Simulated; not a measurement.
The first iterations of a band of CH6ClNSi (10 atoms, charge 0, multiplicity 1).

Theory: RKS BLYP/cc-pVDZ.

```json
{"movable images": "7", "climbing image": "yes", "spring": "5.0 eV/Å²", "optimiser": "quadratic models (default)", "start path": "through a guess of the saddle point", "force threshold": "0.05 eV/Å", "iteration limit": "10", "end points": "relaxed"}
```

Image 0:

```xyz
10
Properties=species:S:1:pos:R:3
Si 0.454 0.145 0.039
N 0.663 0.163 1.781
H -0.191 0.065 2.344
H 1.366 -0.486 2.157
H 1.816 0.309 -0.564
C -0.766 1.491 -0.476
H -1.754 1.338 0.005
H -0.382 2.490 -0.183
H -0.917 1.477 -1.574
Cl -0.290 -1.720 -0.742
```

Image 8:

```xyz
10
Properties=species:S:1:pos:R:3
Si 0.339 -0.001 -0.878
N 1.137 0.053 1.117
H 0.389 -0.234 1.773
H 1.488 0.979 1.414
H 1.911 -0.621 1.229
C -0.883 1.467 -0.448
H -1.634 1.542 -1.265
H -1.445 1.357 0.505
H -0.333 2.436 -0.435
Cl -0.970 -1.705 -0.223
```

| iteration | highest image above the first end (eV) | largest band force component (eV/Å) |
| --- | --- | --- |
| 1 | 5.297 | 8.207 |
| 2 | 3.598 | 2.727 |
| 3 | 2.823 | 2.034 |

Question: Does the band converge within its limit, and where does its top end?

Answer: The run ended unconverged. It ended after 10 iterations with the highest image 2.826 eV above the first end. The band didn't meet its force threshold, so its energies are provisional: the largest band force was still 0.35 eV/Å, and over the last iterations the top moved between 2.83 and 2.93 eV. The orbitals stay closed-shell, which can raise the energy where a bond breaks towards radicals; this wasn't checked here.

Run time: 48 s on 2 threads of AMD EPYC 9R45 96-Core Processor (Zen 5), on a shared host, peak memory 0.16 GiB.
